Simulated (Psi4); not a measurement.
Input for Psi4:
```
memory 2 GB

molecule {
0 1
Si    0.00000000   -0.00000000    0.00000000
F     0.88552320    0.90402113    0.92229500
F    -0.91389002   -0.91243756    0.88560507
F    -0.89400971    0.90408216   -0.91401078
F     0.92237653   -0.89566573   -0.89388928
}

set {
  basis sto-3g
}

energy('mp2')
print_variables()
```

Estimate the nuclear repulsion energy that MP2/STO-3G run with Psi4 returns for this input.

270.8961 Eh

What is the computed total energy (MP2/STO-3G)?

-677.9357 Eh
